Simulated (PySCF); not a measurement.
**TDDFT excited states: C6H9NO**

Species: C6H9NO.
Atom-mapped SMILES: `[CH2:1]=[CH:2][CH:3]([CH:4]=[CH2:5])[NH:6][CH:7]=[O:8]` (hydrogens: H9, H10 on C1; H11 on C2; H12 on C3; H13 on C4; H14, H15 on C5; H16 on N6; H17 on C7)

Geometry (GFN2-xTB, Å), atoms numbered from 1 in this order:
```
atom  x, y, z in Å
C1    -2.162   -0.971    0.774
C2    -1.196   -0.904   -0.120
C3     0.022   -0.031    0.020
C4    -0.007    1.040   -1.038
C5    -0.078    2.331   -0.776
N6     1.232   -0.832   -0.108
C7     2.184   -0.863    0.839
O8     2.158   -0.261    1.882
H9    -3.027   -1.596    0.633
H10   -2.128   -0.400    1.687
H11   -1.244   -1.482   -1.035
H12    0.060    0.419    1.016
H13    0.028    0.681   -2.059
H14   -0.105    3.070   -1.558
H15   -0.111    2.701    0.235
H16    1.344   -1.365   -0.956
H17    3.024   -1.525    0.553
```

Level of theory: PySCF 2.14.0, density-fitted response routines, TDDFT CAM-B3LYP/def2-SVPD, vertical, gas phase, core orbitals frozen in the response.

```tsv
state	E (eV)	E (hartree)	f	main configurations (H = HOMO, L = LUMO)
S1	5.81	0.2134	0.0006	H-1→L+2 (67%), H-1→L+6 (26%)
S2	6.55	0.2409	0.0016	H-2→L (57%), H→L (35%)
S3	6.81	0.2502	0.327	H→L (56%), H-2→L (35%)
S4	6.94	0.2550	0.020	H→L+1 (62%), H-2→L+1 (22%)
S5	7.12	0.2615	0.196	H→L+2 (36%), H-1→L+1 (22%), H-2→L+2 (20%)
S6	7.20	0.2646	0.039	H-1→L (92%)
S7	7.41	0.2724	0.025	H-2→L+1 (49%), H→L+1 (21%), H→L+4 (10%)
S8	7.45	0.2736	0.060	H-1→L+1 (48%), H-3→L (12%), H-1→L+4 (11%)
```

Triplets, Tamm–Dancoff:

```csv
state,E (eV),λ (nm),"main configurations (H = HOMO, L = LUMO)"
T1,4.32,287.1,"H→L (48%), H-2→L (26%), H-3→L+2 (10%)"
T2,4.58,270.5,"H-3→L (48%), H→L+2 (15%), H→L+6 (10%)"
T3,5.30,233.8,"H-1→L+2 (65%), H-1→L+6 (28%)"
```

The lowest singlet lies at 5.81 eV (214 nm, ultraviolet) and is very weak; its leading configuration is HOMO-1→LUMO+2 (67%). The strongest level in the table is S3 at 6.81 eV (182 nm, f = 0.327). Löwdin shares by element: HOMO carbon 28% or more, nitrogen 23%, oxygen 13% (atoms not listed hold the other 36%); LUMO carbon 71% or more (atoms not listed hold the other 29%). Of the 8 states listed, 6 reach f = 0.01 and none stays under 0.0005. Orbital energies (eV): HOMO-3 -9.78, HOMO-2 -9.19, HOMO-1 -9.01, HOMO -8.87, LUMO 0.58, LUMO+1 1.11, LUMO+2 1.48. Weighted by f, the mean energy of these states is 7.00 eV. Only the lowest 8 singlets were computed, as vertical energies without vibronic structure.

On an Arm Neoverse N1 with one thread, no GPU, on a shared host, this took 1.7 min of wall time (grids of density and orbitals included) and 1.1 GiB of memory at its peak.

One conformer stands for the species.
